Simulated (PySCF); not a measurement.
Species: C3H10AlN.
Geometry (PBE0-D3(BJ)/def2-SVP, Å), atoms numbered from 1 in this order:
```
atom  x, y, z in Å
N1     2.2011    0.2920   -0.1845
Al2    0.6525    0.4289    1.1869
C3    -0.6658   -0.6915    0.2469
C4    -2.0925   -0.2193    0.0723
C5    -1.1823   -0.2372   -1.1090
H6     2.5666   -0.6596   -0.2412
H7     1.8399    0.5324   -1.1094
H8     2.9862    0.9131    0.0146
H9     1.3941   -0.1326    2.4983
H10    0.3537    2.0086    1.0838
H11   -0.5836   -1.7838    0.3337
H12   -2.8972   -0.9603    0.1078
H13   -2.3757    0.7538    0.4883
H14   -0.8492    0.7283   -1.5115
H15   -1.3636   -0.9900   -1.8835
```

Jobs on this species (15 atoms, 48 electrons) with PySCF (density fitting). Hardware of each: an Arm Neoverse V1 with one thread, shared host. Times come from a shared host and carry two figures at best. Peak memory is the resident size of the whole Python process, interpreter and libraries included.

**Question.** Rank these jobs by wall time, shortest first.
A. PBE0-D3(BJ)/def2-SVP, grid level 1; geometry optimisation from a GFN2-xTB start shaken at random; 124 basis functions
B. PBE0/STO-3G; shieldings, ring-centre shieldings, charges and field gradients; 39 basis functions
C. PBE0/pcSseg-0; shieldings, ring-centre shieldings, charges and field gradients; 69 basis functions
D. PBE0/pcSseg-1; shieldings, ring-centre shieldings; 142 basis functions
E. PBE0/cc-pVTZ; shieldings, ring-centre shieldings, charges and field gradients; 294 basis functions
F. PBE0/6-311+G(2d,p); shieldings, ring-centre shieldings, charges and field gradients; 203 basis functions

**Answer.** B (3.5 s), C (6.0 s), D (12 s), F (24 s), E (44 s), A (95 s).

All jobs:

```tsv
level and settings	work	basis functions	SCF cycles	wall time	peak memory
PBE0/STO-3G	shieldings, ring-centre shieldings, charges and field gradients	39	11	3.5 s	0.38 GiB
PBE0/pcSseg-0	shieldings, ring-centre shieldings, charges and field gradients	69	12	6.0 s	0.46 GiB
PBE0/pcSseg-1	shieldings, ring-centre shieldings	142	12	12 s	0.74 GiB
PBE0/cc-pVDZ	shieldings, ring-centre shieldings, charges and field gradients	124	12	12 s	0.70 GiB
CAM-B3LYP/pcSseg-1	shieldings, ring-centre shieldings	142	12	17 s	0.77 GiB
PBE0/6-311+G(2d,p)	shieldings, ring-centre shieldings, charges and field gradients	203	13	24 s	0.96 GiB
PBE0/cc-pVTZ	shieldings, ring-centre shieldings, charges and field gradients	294	13	44 s	1.1 GiB
B3LYP/cc-pVTZ	spin–spin couplings from 14 perturbed nuclei, spin–dipole term for 1 of them	294	14	82 s	1.1 GiB
PBE0-D3(BJ)/def2-SVP, grid level 1	geometry optimisation from a GFN2-xTB start shaken at random	124	104	95 s	0.52 GiB
```

**Question.** What do all jobs in the table cost together?

**Answer.** About 4.9 min; the longest takes about 32 % of that, and about 27 times as long as the shortest.
